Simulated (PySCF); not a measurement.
Species: C4H5F3.
Geometry (PBE0-D3(BJ)/def2-SVP, Å), atoms numbered from 1 in this order:
```
atom  x, y, z in Å
F1     2.9723    0.6057    0.7763
C2     1.9097    0.4461   -0.0034
C3     0.8471   -0.2595    0.3673
C4    -0.3437   -0.4470   -0.5140
C5    -1.6209    0.0818    0.1012
F6    -1.8701   -0.5528    1.2711
F7    -1.5083    1.4006    0.3661
H8     2.0151    0.9531   -0.9688
H9     0.8395   -0.7179    1.3605
H10   -0.5075   -1.5183   -0.7228
H11   -0.2018    0.0527   -1.4851
H12   -2.4970   -0.0632   -0.5565
```

Jobs on this species (12 atoms, 56 electrons) with PySCF (density fitting). Hardware of each: an Arm Neoverse V2 with one thread, shared host. Other jobs ran on the host; a repeat could differ by tens of per cent or more. Peak memory is the resident size of the whole Python process, interpreter and libraries included.

| level and settings | work | basis functions | SCF cycles | wall time | peak memory |
| --- | --- | --- | --- | --- | --- |
| delta-SCF UKS SCAN, def2-TZVP on the ionised atom, pcseg-1 elsewhere, spin-free X2C | ΔSCF core ionisation, 6 holes | 140 | ? | ? | ? |
| delta-SCF UKS PBE0, pcX-2 on the ionised atom, pcseg-1 elsewhere, spin-free X2C | ΔSCF core ionisation, 6 holes | 154 | ? | ? | ? |
| delta-SCF UKS SCAN, pcX-2 on the ionised atom, pcseg-1 elsewhere, non-relativistic | ΔSCF core ionisation, 6 holes | 154 | 111 | 39 s | 0.58 GiB |
| delta-SCF UKS SCAN, pcX-2 on the ionised atom, pcseg-1 elsewhere, spin-free X2C | ΔSCF core ionisation, 6 holes | 154 | 111 | 32 s | 0.53 GiB |
| delta-SCF UKS B3LYP, pcX-2 on the ionised atom, pcseg-1 elsewhere, spin-free X2C | ΔSCF core ionisation, 6 holes | 154 | 96 | 44 s | 0.62 GiB |
| delta-SCF UKS HF, pcX-2 on the ionised atom, pcseg-1 elsewhere, spin-free X2C | ΔSCF core ionisation, 6 holes | 154 | 105 | 30 s | 0.58 GiB |
| PBE0-D3(BJ)/def2-SVP, grid level 1 | geometry optimisation from a GFN2-xTB start shaken at random | 123 | 56 | 35 s | 0.51 GiB |
| delta-SCF UKS PBE, pcX-2 on the ionised atom, pcseg-1 elsewhere, spin-free X2C | ΔSCF core ionisation, 6 holes | 154 | 105 | 23 s | 0.58 GiB |
| delta-SCF UKS SCAN, pcX-1 on the ionised atom, pcseg-1 elsewhere, spin-free X2C | ΔSCF core ionisation, 6 holes | 133 | 111 | 31 s | 0.58 GiB |

Fill in the missing figures.

- delta-SCF UKS SCAN, def2-TZVP on the ionised atom, pcseg-1 elsewhere, spin-free X2C; ΔSCF core ionisation, 6 holes: 36 s, 0.58 GiB, 111 SCF cycles
- delta-SCF UKS PBE0, pcX-2 on the ionised atom, pcseg-1 elsewhere, spin-free X2C; ΔSCF core ionisation, 6 holes: 42 s, 0.67 GiB, 93 SCF cycles

What do all jobs in the table cost together?

About 5.2 min; the longest takes about 14 % of that, and about 1.9 times as long as the shortest.
